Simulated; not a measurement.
Input:

Input:
```yaml
crystal:
  periodic: [false, false, false]
  atoms:
    - {symbol: Pd, position_ang: [-0.00000000, -0.00000000, -0.03278078]}
    - {symbol: H, position_ang: [0.00000000, 0.00000000, 1.50791597]}
basis:
  gaussian:
    orbitals: def2-TZVPD
hamiltonian:
  xc: {name: BHLYP}
total_charge: 1
```

**Question.** Which total energy does the run end on?

**Answer.** -128.02851 Eh (BHLYP/def2-TZVPD). The basis has 49 functions.

This state (charge 1, singlet) is run at the relaxed geometry of the species with charge 0 and multiplicity 2.
